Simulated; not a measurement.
`NCC(=O)[SeH]` and `N[SiH2]C(=O)[SeH]` differ in one atom or group.

PBE0-D4/def2-TZVP geometries, multiplicity 1. Each molecule was computed in one conformer, which needn't be the lowest.

Scalar relativity is left out up to krypton.

| property | `NCC(=O)[SeH]` |
| --- | --- |
| HOMO energy (PBE/def2-TZVPP) / eV | -5.84 |
| LUMO energy (PBE0/def2-TZVPP) / eV | -0.76 |
| HOMO energy (B3LYP/def2-TZVPP) / eV | -7.00 |
| LUMO energy (PBE/def2-TZVPP) / eV | -1.83 |
| size of the dipole moment (ωB97M-V/def2-TZVPP) / D | 1.75 |
| HOMO–LUMO gap (PBE/def2-TZVPP) / eV | 4.01 |

(1) What does the change do to each property? (An estimate is asked.)

Results:

(1) Computed: 
| property | `N[SiH2]C(=O)[SeH]` | shift |
| --- | --- | --- |
| HOMO energy (PBE/def2-TZVPP) / eV | -5.56 | 0.28 |
| LUMO energy (PBE0/def2-TZVPP) / eV | -1.32 | -0.56 |
| HOMO energy (B3LYP/def2-TZVPP) / eV | -6.62 | 0.38 |
| LUMO energy (PBE/def2-TZVPP) / eV | -2.30 | -0.47 |
| size of the dipole moment (ωB97M-V/def2-TZVPP) / D | 2.47 | 0.72 |
| HOMO–LUMO gap (PBE/def2-TZVPP) / eV | 3.25 | -0.76 |

With PBE0 the HOMO rises by 0.40 eV and the LUMO falls by 0.56 eV, so the gap narrows by about 0.96 eV. PBE moves the HOMO by 0.28 eV and ωB97M-V by 0.53 eV. Dipoles are sizes alone; their direction can turn.

B3LYP here is the variant with VWN-RPA as its local correlation; programs differ in this.

Spin–orbit coupling is left out; it splits and shifts lone-pair levels of the heavy atoms by tenths of an eV.

Positive LUMOs are unbound, so they and the gaps depend on the basis.

Wall-clock times of runs on species here (10 atoms): PBE0-D4/def2-TZVPP single point (2 runs), 2.7 to 3.5 s each; wB97M-V/def2-TZVPP single point (2 runs), 8.5 to 13 s each; PBE0-D4/def2-TZVP relaxation (2 runs), 41 to 65 s each. They ran on 4 threads of Arm Neoverse V1 or Intel Xeon Platinum 8488C. The hosts were shared with other jobs. The program was a development build.
